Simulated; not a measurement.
Input file for In2(mu-Cl)2(Me)4 (C4H12Cl2In2), SMILES [Cl][In]([CH3])[CH3].[CH3][In]([Cl])[CH3] (of the two monomers; the molecule is their bridged dimer), neutral, multiplicity 1, B3LYP-D3(BJ)/def2-SVP.

Input:
```yaml
crystal:
  periodic: [false, false, false]
  atoms:
    - {symbol: In, position_ang: [1.88965799, 0.00089389, -0.00348402]}
    - {symbol: In, position_ang: [-1.89284472, -0.00117085, 0.00508570]}
    - {symbol: Cl, position_ang: [-0.00309139, 1.69234578, -0.01058041]}
    - {symbol: C, position_ang: [2.49732101, -0.00541548, 2.13272780]}
    - {symbol: H, position_ang: [2.77891438, -1.01549273, 2.42233927]}
    - {symbol: H, position_ang: [1.64650229, 0.32421756, 2.72584937]}
    - {symbol: H, position_ang: [3.33701209, 0.66717767, 2.28928163]}
    - {symbol: C, position_ang: [2.50084143, 0.00465216, -2.13826428]}
    - {symbol: H, position_ang: [3.16517992, -0.83322564, -2.33691101]}
    - {symbol: H, position_ang: [3.00896512, 0.93776135, -2.37192660]}
    - {symbol: H, position_ang: [1.60171869, -0.08687743, -2.74506275]}
    - {symbol: Cl, position_ang: [0.00016616, -1.69033599, -0.00046354]}
    - {symbol: C, position_ang: [-2.47621134, 0.00509084, 2.14831700]}
    - {symbol: H, position_ang: [-3.17124730, -0.80694266, 2.34930262]}
    - {symbol: H, position_ang: [-2.94097593, 0.95579324, 2.40070351]}
    - {symbol: H, position_ang: [-1.57112591, -0.13108383, 2.73790320]}
    - {symbol: C, position_ang: [-2.50148615, -0.00604571, -2.13096619]}
    - {symbol: H, position_ang: [-3.03803827, -0.92419493, -2.35938626]}
    - {symbol: H, position_ang: [-1.59669075, 0.05134057, -2.73357844]}
    - {symbol: H, position_ang: [-3.13712558, 0.85124077, -2.34013507]}
basis:
  gaussian:
    orbitals: def2-SVP
hamiltonian:
  xc: b3lyp
  dispersion: d3bj
relax: {f_tol: 0.002, max_steps: 200}
```

Program output:

```
WARN dft: RAYON_NUM_THREADS=2 ignored (pool sized by the plan → 2); use --threads N
Functional definition: B3LYP
integrals: 0.34 GiB planned
2376 factors; integrals over basis functions are off by at most 3.2e-4 eV
mean field: 1.96 GiB planned
mean field evaluation 1: about -39710.4113 eV, gradient 9.6e1 eV
mean field evaluation 2: about -39693.2011 eV, gradient 1.2e2 eV
mean field evaluation 4: about -39733.9721 eV, gradient 4.2e0 eV
mean field evaluation 8: about -39734.0549 eV, gradient 1.7e-1 eV
mean field evaluation 16: about -39734.0550 eV, gradient 4.9e-5 eV
mean field -39734.05495865 eV, -1460.1995870206 hartree, gradient 4.9e-5 eV, S^2 0.000000; 0 other end points of the search recorded, 0 dependent functions left out
the calculation of the forces begins
reference -39734.05534192 eV, -1460.1996011057 hartree; 56, 56 occupied and 148, 148 virtual orbitals, 2376 factors
relax step   1: F+E_penalty+E_count = -39735.11725205 eV  Δ(F+E_penalty+E_count) = +0.000e0 eV  max|allowed force component| = 1.022e0 eV/Å  Δτ_max = 0.0000 Å  (27 SCF iters, accepted)
these checks for a lower state are left out or cut short: starts, cluster_reference, orbital_swaps, neighbouring_geometries, increment
integrals: 0.34 GiB planned
2376 factors; integrals over basis functions are off by at most 3.3e-4 eV
mean field: 1.96 GiB planned
[...]
mean field -39734.29840980 eV, -1460.2085336852 hartree, gradient 2.1e-5 eV, S^2 0.000000; 0 other end points of the search recorded, 0 dependent functions left out
the calculation of the forces begins
reference -39734.29878851 eV, -1460.2085476028 hartree; 56, 56 occupied and 148, 148 virtual orbitals, 2376 factors
relax step  42: F+E_penalty+E_count = -39735.36146097 eV  Δ(F+E_penalty+E_count) = -2.507e-5 eV  max|allowed force component| = 2.498e-2 eV/Å  Δτ_max = 0.0531 Å  (29 SCF iters, accepted)
these checks for a lower state are left out or cut short: starts, cluster_reference, orbital_swaps, neighbouring_geometries, increment
integrals: 0.34 GiB planned
2376 factors; integrals over basis functions are off by at most 3.6e-4 eV
mean field: 1.97 GiB planned
mean field -39734.29666900 eV, -1460.2084697121 hartree, gradient 2.1e-5 eV, S^2 0.000000; 0 other end points of the search recorded, 0 dependent functions left out
the calculation of the forces begins
reference -39734.29704741 eV, -1460.2084836185 hartree; 56, 56 occupied and 148, 148 virtual orbitals, 2376 factors
relax step  43: F+E_penalty+E_count = -39735.36122653 eV  Δ(F+E_penalty+E_count) = +2.344e-4 eV  max|allowed force component| = 4.143e-2 eV/Å  Δτ_max = 0.0615 Å  (29 SCF iters, rejected (line search))
these checks for a lower state are left out or cut short: starts, cluster_reference, orbital_swaps, neighbouring_geometries, increment
integrals: 0.34 GiB planned
2376 factors; integrals over basis functions are off by at most 3.6e-4 eV
mean field: 1.97 GiB planned
mean field -39734.29841456 eV, -1460.2085338604 hartree, gradient 1.6e-5 eV, S^2 0.000000; 0 other end points of the search recorded, 0 dependent functions left out
the calculation of the forces begins
reference -39734.29879313 eV, -1460.2085477725 hartree; 56, 56 occupied and 148, 148 virtual orbitals, 2376 factors
relax step  44: F+E_penalty+E_count = -39735.36151036 eV  Δ(F+E_penalty+E_count) = -4.939e-5 eV  max|allowed force component| = 1.097e-2 eV/Å  Δτ_max = 0.0103 Å  (23 SCF iters, accepted)
these checks for a lower state are left out or cut short: starts, cluster_reference, orbital_swaps, neighbouring_geometries, increment
integrals: 0.34 GiB planned
2376 factors; integrals over basis functions are off by at most 3.6e-4 eV
mean field: 1.97 GiB planned
mean field -39734.29832066 eV, -1460.2085304096 hartree, gradient 1.4e-5 eV, S^2 0.000000; 0 other end points of the search recorded, 0 dependent functions left out
the calculation of the forces begins
reference -39734.29869923 eV, -1460.2085443217 hartree; 56, 56 occupied and 148, 148 virtual orbitals, 2376 factors
relax step  45: F+E_penalty+E_count = -39735.36150403 eV  Δ(F+E_penalty+E_count) = +6.332e-6 eV  max|allowed force component| = 2.691e-2 eV/Å  Δτ_max = 0.0082 Å  (24 SCF iters, rejected (line search))
these checks for a lower state are left out or cut short: starts, cluster_reference, orbital_swaps, neighbouring_geometries, increment
integrals: 0.34 GiB planned
2376 factors; integrals over basis functions are off by at most 3.6e-4 eV
mean field: 1.97 GiB planned
mean field -39734.29852563 eV, -1460.2085379420 hartree, gradient 8.2e-6 eV, S^2 0.000000; 0 other end points of the search recorded, 0 dependent functions left out
the calculation of the forces begins
reference -39734.29890420 eV, -1460.2085518542 hartree; 56, 56 occupied and 148, 148 virtual orbitals, 2376 factors
relax step  46: F+E_penalty+E_count = -39735.36159482 eV  Δ(F+E_penalty+E_count) = -8.446e-5 eV  max|allowed force component| = 5.445e-3 eV/Å  Δτ_max = 0.0040 Å  (24 SCF iters, accepted)
these checks for a lower state are left out or cut short: starts, cluster_reference, orbital_swaps, neighbouring_geometries, increment
integrals: 0.34 GiB planned
2376 factors; integrals over basis functions are off by at most 3.6e-4 eV
mean field: 1.96 GiB planned
mean field -39734.29850696 eV, -1460.2085372559 hartree, gradient 2.5e-5 eV, S^2 0.000000; 0 other end points of the search recorded, 0 dependent functions left out
the calculation of the forces begins
reference -39734.29888553 eV, -1460.2085511681 hartree; 56, 56 occupied and 148, 148 virtual orbitals, 2376 factors
relax step  47: F+E_penalty+E_count = -39735.36159628 eV  Δ(F+E_penalty+E_count) = -1.463e-6 eV  max|allowed force component| = 4.307e-3 eV/Å  Δτ_max = 0.0011 Å  (19 SCF iters, accepted)
these checks for a lower state are left out or cut short: starts, cluster_reference, orbital_swaps, neighbouring_geometries, increment
integrals: 0.34 GiB planned
2376 factors; integrals over basis functions are off by at most 3.6e-4 eV
mean field: 1.97 GiB planned
mean field evaluation 320: about -39734.2984 eV, gradient 1.1e-4 eV
mean field -39734.29835192 eV, -1460.2085315583 hartree, gradient 8.7e-6 eV, S^2 0.000000; 0 other end points of the search recorded, 0 dependent functions left out
the calculation of the forces begins
reference -39734.29873046 eV, -1460.2085454692 hartree; 56, 56 occupied and 148, 148 virtual orbitals, 2376 factors
relax step  48: F+E_penalty+E_count = -39735.36159751 eV  Δ(F+E_penalty+E_count) = -1.225e-6 eV  max|allowed force component| = 1.056e-2 eV/Å  Δτ_max = 0.0048 Å  (23 SCF iters, accepted)
these checks for a lower state are left out or cut short: starts, cluster_reference, orbital_swaps, neighbouring_geometries, increment
integrals: 0.34 GiB planned
2376 factors; integrals over basis functions are off by at most 3.6e-4 eV
mean field: 1.97 GiB planned
mean field -39734.29834873 eV, -1460.2085314410 hartree, gradient 6.5e-5 eV, S^2 0.000000; 0 other end points of the search recorded, 0 dependent functions left out
the calculation of the forces begins
reference -39734.29872727 eV, -1460.2085453522 hartree; 56, 56 occupied and 148, 148 virtual orbitals, 2376 factors
relax step  49: F+E_penalty+E_count = -39735.36162205 eV  Δ(F+E_penalty+E_count) = -2.454e-5 eV  max|allowed force component| = 6.649e-4 eV/Å  Δτ_max = 0.0026 Å  (20 SCF iters, accepted)
these checks for a lower state are left out or cut short: starts, cluster_reference, orbital_swaps, neighbouring_geometries, increment
integrals: 0.34 GiB planned
2376 factors; integrals over basis functions are off by at most 3.6e-4 eV
mean field: 1.97 GiB planned
mean field -39734.29832419 eV, -1460.2085305392 hartree, gradient 5.4e-5 eV, S^2 0.000000; 0 other end points of the search recorded, 0 dependent functions left out
the calculation of the forces begins
reference -39734.29870273 eV, -1460.2085444503 hartree; 56, 56 occupied and 148, 148 virtual orbitals, 2376 factors
relax step  50: F+E_penalty+E_count = -39735.36162542 eV  Δ(F+E_penalty+E_count) = -3.376e-6 eV  max|allowed force component| = 6.096e-4 eV/Å  Δτ_max = 0.0030 Å  (20 SCF iters, accepted)
these checks for a lower state are left out or cut short: starts, cluster_reference, orbital_swaps, neighbouring_geometries, increment
integrals: 0.34 GiB planned
2376 factors; integrals over basis functions are off by at most 3.6e-4 eV
mean field: 1.97 GiB planned
mean field -39734.29826089 eV, -1460.2085282131 hartree, gradient 1.2e-5 eV, S^2 0.000000; 0 other end points of the search recorded, 0 dependent functions left out
the calculation of the forces begins
reference -39734.29863943 eV, -1460.2085421240 hartree; 56, 56 occupied and 148, 148 virtual orbitals, 2376 factors
relax step  51: F+E_penalty+E_count = -39735.36162942 eV  Δ(F+E_penalty+E_count) = -3.997e-6 eV  max|allowed force component| = 9.370e-4 eV/Å  Δτ_max = 0.0061 Å  (22 SCF iters, accepted)
these checks for a lower state are left out or cut short: starts, cluster_reference, orbital_swaps, neighbouring_geometries, increment
integrals: 0.34 GiB planned
2376 factors; integrals over basis functions are off by at most 3.6e-4 eV
mean field: 1.97 GiB planned
mean field -39734.29821348 eV, -1460.2085264706 hartree, gradient 6.2e-6 eV, S^2 0.000000; 0 other end points of the search recorded, 0 dependent functions left out
the calculation of the forces begins
reference -39734.29859200 eV, -1460.2085403812 hartree; 56, 56 occupied and 148, 148 virtual orbitals, 2376 factors
relax step  52: F+E_penalty+E_count = -39735.36163103 eV  Δ(F+E_penalty+E_count) = -1.607e-6 eV  max|allowed force component| = 8.243e-4 eV/Å  Δτ_max = 0.0039 Å  (22 SCF iters, accepted)
integrals: 0.34 GiB planned
2376 factors; integrals over basis functions are off by at most 3.6e-4 eV
mean field: 1.97 GiB planned
mean field evaluation 352: about -39734.2977 eV, gradient 4.8e-1 eV
mean field -39734.29821348 eV, -1460.2085264706 hartree, gradient 6.2e-6 eV, S^2 0.000000; 1 other end points of the search recorded, 0 dependent functions left out
the calculation of the forces begins
reference -39734.29859200 eV, -1460.2085403812 hartree; 56, 56 occupied and 148, 148 virtual orbitals, 2376 factors
Total energy: -39735.36200955 eV, -1460.2476202553 hartree
Atom 0 at     1.883108    -0.014262    -0.070493 Å, force     0.000105     0.000353     0.000094 eV/Å
Atom 1 at    -1.873678     0.012781    -0.061605 Å, force    -0.000089     0.000209     0.000293 eV/Å
Atom 2 at     0.018705     1.810414    -0.364451 Å, force    -0.000055    -0.000220    -0.000123 eV/Å
Atom 3 at     2.154938    -0.033357     2.073348 Å, force    -0.000628    -0.000196     0.000323 eV/Å
Atom 4 at     2.285006    -1.069766     2.416227 Å, force    -0.000004     0.000807    -0.000032 eV/Å
Atom 5 at     1.249286     0.392419     2.526928 Å, force     0.000449    -0.000383     0.000024 eV/Å
Atom 6 at     3.028568     0.564226     2.370191 Å, force    -0.000360    -0.000502    -0.000332 eV/Å
Atom 7 at     2.855669    -0.010547    -1.998323 Å, force     0.000701     0.000034    -0.000036 eV/Å
Atom 8 at     3.798545    -0.575016    -1.969952 Å, force     0.000055    -0.000130     0.000010 eV/Å
Atom 9 at     3.057338     1.026979    -2.300819 Å, force    -0.000187     0.000013     0.000124 eV/Å
Atom 10 at     2.169433    -0.475493    -2.719365 Å, force    -0.000204    -0.000079    -0.000087 eV/Å
Atom 11 at    -0.010732    -1.813083    -0.357117 Å, force     0.000124     0.000202    -0.000238 eV/Å
Atom 12 at    -2.135024     0.040357     2.083460 Å, force     0.000555    -0.000271     0.000034 eV/Å
Atom 13 at    -3.007726    -0.555278     2.386885 Å, force     0.000517     0.000538    -0.000216 eV/Å
Atom 14 at    -2.262432     1.078188     2.423007 Å, force     0.000106    -0.000752    -0.000101 eV/Å
Atom 15 at    -1.227503    -0.384566     2.534104 Å, force    -0.000693     0.000511     0.000190 eV/Å
Atom 16 at    -2.855573     0.001874    -1.984619 Å, force    -0.000824    -0.000276    -0.000168 eV/Å
Atom 17 at    -3.073423    -1.035726    -2.275451 Å, force     0.000209     0.000028     0.000081 eV/Å
Atom 18 at    -2.166735     0.449817    -2.713886 Å, force     0.000255     0.000043     0.000143 eV/Å
Atom 19 at    -3.790328     0.579767    -1.957317 Å, force    -0.000032     0.000073     0.000017 eV/Å
Dipole moment:     0.000199     0.000198     0.118155 e Å
```

The calculation finished and met its thresholds.
